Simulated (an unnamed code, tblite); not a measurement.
Species of one formula, K4H4 (singlet), each relaxed with PBE0-D4/def2-SVP in the unnamed code.

The xTB rows come from tblite. Correlated methods freeze 20 core orbitals; core or outer-core shells of K are correlated, in sets that lack core-valence functions.

Other spin states weren't relaxed.

A: (KH)4 cube (K₄H₄)

B: (KH)4 ring (K4H4)

Question: Estimate which lies lowest at each level, and how far above it the others are (kcal/mol).

Answer: 
```
              level    A     B
           GFN1-xTB  0.0  25.8
           GFN2-xTB  0.0  26.5
       HF/def2-TZVP  0.0   8.8
    PBE-D4/def2-SVP  0.0  14.1
   PBE-D4/def2-TZVP  0.0  14.5
r2SCAN-D4/def2-TZVP  0.0  15.8
   B97M-V/def2-TZVP  0.0  15.0
   PBE0-D4/def2-SVP  0.0  14.4
  PBE0-D4/def2-TZVP  0.0  14.9
  ωB97X-V/def2-TZVP  0.0  14.9
   B2PLYP/def2-TZVP  0.0  12.0
  RPA@PBE/def2-TZVP  0.0  16.7
      MP2/def2-TZVP  0.0  15.2
     CCSD/def2-TZVP  0.0  14.7
  CCSD(T)/def2-TZVP  0.0  15.2
```
Point groups (tolerance 0.1 Å): A Td, B D4h.
